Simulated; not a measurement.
Reactions of `C#[C][Al]([Cl])[Cl]`.

Calculated with an electronic-structure code (gas phase, PBE0-D4/def2-TZVP geometries, no zero-point term in ΔE). CCSD(T)/CBS is the MP2 limit (def2-TZVPP, def2-QZVPP) plus CCSD(T) − MP2 in def2-TZVPP, frozen cores. This one scheme is used for every species. For Br, Se outer-core shells are correlated without core-valence functions, which leaves a few kJ/mol of doubt a bond. Scalar relativity is left out up to krypton. Each species was taken in one conformer, which may not be the lowest.

Order these by ΔE at CCSD(T)/CBS, lowest first. (An estimate is asked.)
A. `C#[C][Al]([Cl])[Cl]` + H₂ → `[Cl][AlH][Cl]` + acetylene
B. `C#[C][Al]([Cl])[Cl]` + HBr → `[Cl][Al]([Cl])[Br]` + acetylene
C. `C#[C][Al]([Cl])[Cl]` + `N=CO` → `C#COC=N` + `[Cl][AlH][Cl]`
D. `C#[C][Al]([Cl])[Cl]` + `SS` → `C#CSS` + `[Cl][AlH][Cl]`
E. `C#[C][Al]([Cl])[Cl]` + H₂Se → `[Cl][Al]([Cl])[SeH]` + acetylene
F. `C#[C][Al]([Cl])[Cl]` + H₂O → `[OH][Al]([Cl])[Cl]` + acetylene

B (-94.9 kJ/mol), F (-70.8 kJ/mol), E (-60.5 kJ/mol), A (+41.1 kJ/mol), D (+95.2 kJ/mol), C (+176.8 kJ/mol).

Largest T1 diagnostic: 0.015, for `C#COC=N`.

Wall-clock times of runs on species here (2 to 8 atoms): PBE0-D4/def2-TZVPP single point (14 runs), 0.05 to 5 s each; MP2/def2-QZVPP single point (6 runs), 6 to 20 s each. They ran on 2 to 4 threads of various AMD EPYC and Arm Neoverse processors (where recorded). Some hosts were shared with other jobs. The program was a development build.
